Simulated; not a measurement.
Rn II, configuration [Xe] 4f13.5 5d10 6s1.5 6p6 (fractional occupations, a model configuration). All-electron calculation, scalar-relativistic Kohn-Sham, SCAN, spin-polarised, spherical densities, finite nucleus; open shells are filled with parallel spins first (spin-orbit coupling, left out, can overturn this in heavy ions); meta-GGA in the generalised Kohn-Sham scheme; Fermi nuclear charge, rms radius 5.6915 fm. Program: a radial shooting solver on a logarithmic mesh with Libxc functionals.

Unscreened Slater integrals over Kohn-Sham orbitals (eV). They are taken over the spin-up orbitals.

integral,value
"F0(6p,6p)",10.845
"F2(6p,6p)",5.9046
"F0(6p,6s)",11.904
"G1(6p,6s)",7.4461
"F0(6p,5d)",13.336
"F2(6p,5d)",4.2672
"G1(6p,5d)",1.4074
"G3(6p,5d)",1.2752
"F0(6s,6s)",13.501
"F0(6s,5d)",16.005
"G2(6s,5d)",2.9222
"F0(5d,5d)",23.195
"F2(5d,5d)",12.246
"F4(5d,5d)",8.2717

The calculation behind this took 0.43 s (wall time) on one thread (processor not recorded).
